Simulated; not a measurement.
Born–Oppenheimer molecular dynamics of CH3F2NOSi (9 atoms, charge 0, multiplicity 1). It starts at the highest image of a converged band. Of that band: Beside the main top the profile has a ripple of under 15 meV (maxima at images 2, 5), which may be a very shallow well or noise. Neighbouring images differ by up to 2.4 eV, so the band resolves the path poorly. A vibrational analysis at the climbing image gives one clearly imaginary mode, 1201i cm⁻¹: a first-order saddle point.

These are results of RKS PBE-D4/def2-SVP, not measurements.

```yaml
ensemble: NVE (velocity Verlet)
time_step: 0.5 fs
steps_asked: 200
starting_velocities_drawn_for: 100 K
seed: 3066
```

First frame:

```xyz
9
Properties=species:S:1:pos:R:3
F 1.868 -0.676 0.876
Si 0.374 -0.799 0.281
F 0.162 -2.331 -0.178
N 0.139 0.295 -1.131
C -0.332 1.285 -0.298
O -0.804 -0.188 1.264
H -0.622 -0.080 -1.726
H -1.219 0.737 0.608
H 0.523 1.710 0.288
```

Question: How far do the bonds stretch over the last three quarters of this one trajectory? (Pairs bonded in most of those frames.)

Answer: 
```
  bond  mean (Å)  spread (Å)  shortest  longest
F1–Si2     1.631       0.028      1.59     1.68
Si2–F3     1.629       0.032      1.58     1.68
Si2–N4     1.769       0.061      1.68     1.86
Si2–C5     2.258       0.048      2.18     2.33
Si2–O6     1.673       0.064      1.57     1.80
 N4–C5     1.447       0.053      1.35     1.53
 N4–H7     1.030       0.010      1.01     1.05
 C5–O6     1.679       0.202      1.31     1.99
 C5–H8     1.123       0.048      1.04     1.23
 C5–H9     1.144       0.060      1.04     1.28
```

Mean temperature of the second half: 1618 K. The conserved energy stayed within 0.48 meV per atom of its start (net change -0.087 meV per atom), so the integration is sound. The system heated up, since it started high on the potential surface and ran downhill. A run of 0.1 ps of so small a system gives no equilibrium averages. The orbitals stay closed-shell, which can raise the energy where a bond breaks towards radicals; this wasn't checked here.

Time of the run: 5.9 min on 2 threads of Arm Neoverse V1 (shared host), peak memory 0.13 GiB.
